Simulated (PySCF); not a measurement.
Species: (ClGaNMe)3 ring, C₃H₉Cl₃Ga₃N₃.
Bonds: Ga1–Cl2, Ga1–N3, Ga1–N11, N3–C4, N3–Ga5, Ga5–Cl6, Ga5–N7, N7–C8, N7–Ga9, Ga9–Cl10, Ga9–N11, N11–C12. Hydrogens: H13, H14, H15 on C4; H16, H17, H18 on C8; H19, H20, H21 on C12.

Theory: PBE0-D3(BJ)/def2-SVP geometry optimisation, gas phase in PySCF 2.14.0.

Problem. Give the optimised bond lengths and angles.

Solution. 
```tsv
bond	length (pm)
Ga1–Cl2, Ga5–Cl6, Ga9–Cl10	214.6
Ga1–N3 and 5 like bonds	182.6
N3–C4, N7–C8, N11–C12	146.0
C4–H13 and 8 like bonds	110.3
```

Bonds in one row agree within 1 pm and their mean is given. A selection of angles:
```tsv
angle	degrees
Cl2–Ga1–N3	118.9
N3–Ga1–N11	121.2
Ga1–N3–C4	120.7
Ga1–N3–Ga5	118.7
Ga5–N7–Ga9	118.4
```

Torsions: Cl2–Ga1–N3–C4 -6° (synperiplanar); Cl2–Ga1–N11–Ga9 -170° (antiperiplanar); Ga1–N3–Ga5–Cl6 -171° (antiperiplanar); N3–Ga5–N7–C8 178° (antiperiplanar); Ga5–N7–Ga9–Cl10 -170° (antiperiplanar); N7–Ga9–N11–Ga1 -6° (synperiplanar).

All 3 C–N bonds measure 1.460 Å. All 6 Ga–N bonds measure 1.825 to 1.826 Å. Ga1 (gallium bonded to Cl and 2 N) is planar (angles 121.2°, 119.8° and 118.9°, sum 359.9°, 0.04 Å off the plane of its three neighbours). Of the pairs four or more bonds apart, Cl2···H14 is among the closest relative to their van der Waals radii: 3.01 Å, 102 % of the sum of Bondi's values. All 3 Cl–Ga bonds measure 2.145 to 2.147 Å. N3 (nitrogen bonded to C and 2 Ga) is planar (angles 120.7°, 120.5° and 118.7°, sum 359.9°, 0.03 Å off the plane of its three neighbours).

Stationary, but not proved a minimum. The numbers are those of one conformer.

Run time: the PBE0-D3(BJ)/def2-SVP geometry optimisation behind this (21 atoms in its input) took 6.5 min (wall time) on 2 threads of AMD EPYC 9R45, with a peak memory of 2.9 GiB. The host was shared, so the time is rough.
